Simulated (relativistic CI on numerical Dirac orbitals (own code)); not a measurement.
# Level scheme of Pa LXXII

These numbers are calculated, not measured: Dirac-Coulomb-Breit CI, separate exchange-only KLI orbitals for each configuration, model QED (radiative potential, 1s self-energy scaled to tabulated hydrogen-like ionisation energies), unscaled Slater integrals (own radial code, finite nucleus).

Configuration list (outside the closed core [Ne]): 3s2 3p6 3d2, 3s2 3p5 3d3, 3s 3p6 3d3, 3s2 3p6 3d 4s, 3s2 3p6 3d 4p, 3s2 3p6 3d 4d, 3s2 3p5 3d2 4s, 3s2 3p6 3d 4f, 3s2 3p5 3d2 4p, 3s2 3p5 3d2 4d, 3s2 3p6 4s2, 3s 3p6 3d2 4s, 3s2 3p6 4s 4p, 3p6 3d3 4p, 3s 3p6 3d2 4p, 3s2 3p6 3d 5s, 3s2 3p6 3d 5d, 3s2 3p6 3d 5g, 3p6 3d4, 3p5 3d5, 3p5 3d4 4s, 3p6 3d3 4s, 3p5 3d3 4s2, 3s2 3p6 4s 4d, 3s2 3p5 4s2 4d, 3s2 3p6 4p2, 3s2 3p5 4s 4p2, 3s 3p6 3d 4s2, 3s 3p6 4s2 4p, 3s 3p6 4s2 4d. Double excitations out of closed p, d and f shells are left out; levels of such configurations are missing from the list, as are those of other unlisted configurations, and high levels can miss mixing partners. These lack a partner that the ground configuration has and come out too high: 3s2 3p5 3d2 4p, 3s2 3p5 3d2 4d.

The lowest level is 3s2 3p6 3d2 3F_2, with 70 % of that term; Hund's rules for 3s2 3p6 3d2 give 3F with J = 2, in agreement.

```
No.  Configuration  Term  J  E (10³ cm⁻¹)    %  Next component (%)  Lifetime (s)
  1    3s2 3p6 3d2    3F  2           0.0   70               26 1D              
  2    3s2 3p6 3d2    3P  0         265.0   65               35 1S      2.63e-02
  3    3s2 3p6 3d2    3F  3        1567.7  100                          1.47e-08
  4    3s2 3p6 3d2    3P  2        1679.3   50               27 1D      3.16e-08
  5    3s2 3p6 3d2    1G  4        1714.1   75               25 3F      2.99e-05
  6    3s2 3p6 3d2    3P  1        1739.0  100                          2.42e-08
  7    3p5 3d3(2D)   3D°  2        2909.8   28              17 5F°      5.02e-11
  8    3p5 3d3(2D)   3P°  1        2981.8   24              24 5D°      3.04e-11
  9    3p5 3d3(2D)   3P°  0        3011.4   50              42 5D°      3.30e-08
 10    3p5 3d3(2D)   3F°  3        3015.6   26              19 3G°      1.11e-10
 11    3s2 3p6 3d2    3F  4        3219.2   75               25 1G      1.14e-08
 12    3s2 3p6 3d2    1D  2        3317.5   47               46 3P      1.10e-08
 13    3s2 3p6 3d2    1S  0        3578.8   65               35 3P      8.73e-09
 14    3p5 3d3(4F)   5F°  3        4374.1   38              22 3D°      6.84e-11
 15    3p5 3d3(4F)   5G°  4        4433.3   34              22 3F°      1.29e-10
 16    3p5 3d3(4P)   5S°  2        4452.5   24              22 3P°      6.45e-11
 17    3p5 3d3(4F)   5D°  2        4493.2   41              27 3F°      2.28e-11
 18    3p5 3d3(4F)   5D°  1        4505.1   40              34 3D°      3.10e-11
 19    3p5 3d3(2G)   3H°  6        4509.3   42              26 3I°      2.98e-02
 20    3p5 3d3(2F)   3G°  5        4515.4   34              33 3H°      5.43e-11
 21    3p5 3d3(4F)   3G°  3        4531.1   42              19 3F°      5.98e-11
 22    3p5 3d3(4F)   5D°  0        4532.2   41              39 3P°      5.91e-11
 23    3p5 3d3(2G)   3F°  4        4536.7   27              24 3H°      5.16e-11
 24    3p5 3d3(4F)   3G°  4        4602.0   37              23 3F°      1.60e-10
 25    3p5 3d3(4P)   3D°  2        4625.1   34              24 5D°      6.08e-11
 26    3p5 3d3(2P)   3S°  1        4636.1   32              25 3P°      2.13e-11
 27    3p5 3d3(2G)   3G°  3        4642.3   27              25 3F°      3.46e-11
 28    3p5 3d3(2G)   1H°  5        4682.8   32              31 3G°      1.43e-10
 29    3p5 3d3(2D)   3F°  4        4830.6   45              20 5D°      1.45e-10
 30    3p5 3d3(2D)   3P°  2        4874.5   28              22 3D°      2.97e-12
 31    3p5 3d3(4P)   3D°  1        4959.8   45              16 5F°      3.63e-13
 32    3p5 3d3(2H)   3G°  3        4961.6   43              27 1F°      4.43e-13
 33    3p5 3d3(2G)   3F°  2        4986.9   48              22 1D°      3.60e-13
 34    3p5 3d3(2D)   3D°  3        4998.9   34              23 3G°      1.04e-12
 35    3p5 3d3(2F)   3D°  1        5271.5   37              32 1P°      2.89e-13
 36    3p5 3d3(4F)   5F°  4        5961.5   33              23 5D°      1.99e-10
 37    3p5 3d3(4F)   5G°  5        6005.5   49              19 5F°      3.99e-11
 38    3s2 3p5 3d3   3D°  2        6038.9   31              29 3F°      9.05e-11
 39    3p5 3d3(4F)   5G°  6        6042.4   48              22 3I°      1.50e-08
 40    3p5 3d3(2H)   3I°  7        6110.1  100                          4.08e-08
 41    3p5 3d3(4F)   3G°  5        6128.3   36              30 3H°      5.46e-11
 42    3p5 3d3(2H)   3G°  3        6129.6   24              21 1F°      6.60e-12
 43    3p5 3d3(2D)   3F°  4        6138.2   29              26 5D°      1.93e-11
 44    3p5 3d3(2D)   3P°  1        6141.1   60              20 5D°      3.09e-11
 45    3p5 3d3(2P)   3D°  2        6146.7   32              15 5P°      5.06e-12
```

Energies count from the lowest computed level; ° marks odd parity; lifetimes are radiative, by E1, M1, E2, M2, E3 decay to levels of this space only. Percentages are summed over parent terms; the parents shown are those of the largest component, closed shells are left out there.

The mean weight of the leading LS term, summed over parents, in these 45 levels is 45 %, and that of the leading jj configuration (from the same eigenvectors) 99 %, so jj coupling describes them better and the LS labels are nominal.

At this charge energies of transitions that change n are usually good to better than 1 %, and those within a shell (Δn = 0) to a few per cent.

LS names give the leading component of a level, which can be under half, so a name can repeat, a term be missing and a line seem to break the LS rules.

Run time: the calculation behind this took 3.6 s (wall time) on one thread of Intel Xeon Platinum 8375C (Ice Lake). The host was shared with other jobs.
